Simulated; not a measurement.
Reaction (ligand exchange at a Ge–Cl bond): `[CH3][Ge]([F])([F])[Cl]` + NH₃ → `[CH3][Ge]([NH2])([F])[F]` + HCl

Program: an electronic-structure code. Geometries: PBE0-D4/def2-TZVP. ΔE: electronic, gas phase. CCSD(T)/CBS is the MP2 limit (def2-TZVPP, def2-QZVPP) plus CCSD(T) − MP2 in def2-TZVPP, frozen cores. This one scheme is used for every species. Functionals use def2-TZVPP. For Ge outer-core shells are correlated without core-valence functions, which leaves a few kJ/mol of doubt a bond. Scalar relativity is left out up to krypton. One conformer a species, not always the lowest.

Task: Is it downhill or uphill in electronic energy at CCSD(T)/CBS, and by how much? (An estimate is asked.)

Result: Computed: Uphill: ΔE = +0.52 eV.

Task: What do these levels give: r2SCAN-D4, B97M-V, BHLYP-D4, PBE-QIDH, r2SCAN0, RPA@PBE/def2-TZVPP? (An estimate is asked.)

Result: The calculation gave: r2SCAN-D4 0.60, B97M-V 0.64, BHLYP-D4 0.58, PBE-QIDH 0.56, r2SCAN0 0.59, RPA@PBE/def2-TZVPP 0.48 eV.

Largest T1 diagnostic among the species: 0.011.

At CCSD(T), def2-SVP lies −0.05 eV from the extrapolated value and def2-TZVPP −0.02 eV. In def2-TZVPP, CCSD(T) changes the Hartree–Fock value by −0.07 eV (the triples alone add +0.01 eV) and MP2 changes it by −0.05 eV. Leaving LDA and LC-ωPBE aside and taking each functional with its dispersion term where it has one, the values, not all of them listed here, spread over 0.11 eV, from CAM-B3LYP-D4 to B97M-V. LDA lies −0.09 eV from PBE without D4.

Wall-clock times of runs on species here (2 to 10 atoms): LC-wPBE/def2-TZVPP single point (2 runs), 0.75 to 2.8 s each; B3LYP-D4/def2-TZVPP single point (4 runs), 0.25 to 40 s each; B97M-V/def2-TZVPP single point (4 runs), 0.7 to 15 s each; CCSD(T)/def2-TZVPP single point (4 runs), 0.25 s to 5 min each. They ran on 2 to 4 threads of AMD EPYC 7R13 or Arm Neoverse V1 (where recorded). Some hosts were shared with other jobs. The program was a development build.
